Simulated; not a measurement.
Results at the PBE0-D4/def2-TZVP geometry: zero-point energy (PBE0-D4/def2-TZVP) 149.9 kJ/mol; HOMO energy (B3LYP/def2-TZVPP) -7.42 eV; HOMO–LUMO gap (ωB97M-V/def2-TZVPP) 10.59 eV.

Which molecule gave them?
A. `CC(O)C#N`
B. `[GeH3][C]1=CO1`
C. `[SiH3][CH2][ZnH]`
D. `BC[SiH](N)F`

C. The others give `BC[SiH](N)F`: 225.6, -7.84, 11.24; `[GeH3][C]1=CO1`: 117.6, -5.84, 9.58; `CC(O)C#N`: 207.6, -8.71, 13.20.

B3LYP here is the variant with VWN-RPA as its local correlation; programs differ in this.

Wall-clock times of runs on species here: PBE0-D4/def2-TZVP vibrational analysis (4 runs), 62 s to 3 min each. They ran on 2 to 4 threads of various AMD EPYC, Arm Neoverse and Intel Xeon processors. Shared hosts; development build.
